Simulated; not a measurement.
`C=C[CH2][Al]([Cl])[Cl]` + `BO` → `B[O][Al]([Cl])[Cl]` + `C=CC` at 500 K and 1 bar (ligand exchange at the Al–C bond).

Isolated molecules relaxed with PBE0-D4/def2-TZVP; ΔE leaves out vibrations. CCSD(T)/CBS is the MP2 limit (def2-TZVPP, def2-QZVPP) plus CCSD(T) − MP2 in def2-TZVPP, frozen cores. This one scheme is used for every species. Each species was taken in one conformer, which may not be the lowest.

```tsv
species	CCSD(T)/CBS energy (Eh)	H − E (kJ/mol)	S (J/(mol·K))
`C=C[CH2][Al]([Cl])[Cl]`	-1278.87133	244.4	453.3
`BO`	-101.80414	113.6	256.0
`B[O][Al]([Cl])[Cl]`	-1262.97636	119.0	419.3
`C=CC`	-117.74610	238.4	304.6
```

H − E and S are ideal-gas, rigid-rotor, harmonic terms from PBE0-D4/def2-TZVP, for one conformer and one mirror image of each species. 1 Eh = 2625.50 kJ/mol, R = 8.31446 J/(mol·K).

By hand: ΔE, ΔH, ΔS and ΔG.

ΔE = (-1262.97636) + (-117.74610) − (-1278.87133) − (-101.80414) = -0.04699 Eh = -123.4 kJ/mol. Δ(H − E) = 119.0 + 238.4 − 244.4 − 113.6 = -0.6, so ΔH = -124.0 kJ/mol. ΔS = 419.3 + 304.6 − 453.3 − 256.0 = 14.6 J/(mol·K). ΔG = -124.0 − 500 × (14.6)/1000 = -131.3 kJ/mol.

By hand: the equilibrium constant, and the temperature at which ΔG would vanish if ΔH and ΔS stayed fixed.

log₁₀ K = −ΔG/(RT ln 10) = 13.7. ΔH and −TΔS have one sign here, so there is no such temperature.

The number of gas molecules stays the same, so ΔS is small and ΔH decides. A doubt of 5 kJ/mol in ΔE shifts log₁₀ K by 0.5 here. Other conformers and mirror images would add mixing entropy, several J/(mol·K) or more a flexible species. These are equilibria of isolated gas molecules and say nothing of rates. Largest T1 diagnostic: 0.014 (customary marks: 0.02 for closed shells, 0.045 for open ones).

Wall times of runs on species here (5 to 11 atoms): PBE0-D4/def2-TZVPP single point (4 runs), 0.65 to 8.5 s each on 2 to 4 threads; PBE0-D4/def2-TZVP relaxation (4 runs), 3.9 to 80 s each on 2 to 4 threads; CCSD(T)/def2-QZVPP single point, 37 s on 2 threads; PBE0-D4/def2-TZVP vibrational analysis (4 runs), 13 s to 5 min each on 2 to 4 threads. The processor was Arm Neoverse V1 (where recorded). Some hosts were shared, and the program was a development build.
